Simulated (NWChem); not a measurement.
```csv
,SMILES,formula,geometry optimised at
A,Cl[Si]I,"SiICl, singlet",PBE0/def2-SVP
B,[F][Be][Cl],BeClF,B3LYP/6-31G* (spherical d)
C,[SiH3][GeH],"GeSiH4, singlet",PBE0/def2-SVP
D,[Te](OC)O,CH4O2Te,PBE0/def2-SVP
```

Rank by vertical ionisation energy (ΔSCF), lowest first, as NWChem gives it at BHandHLYP/def2-SVP; def2 core potentials past Kr. Flexible species stand in one conformer each, which need not be the lowest.

D (8.49 eV), C (8.71 eV), A (9.42 eV), B (12.66 eV)
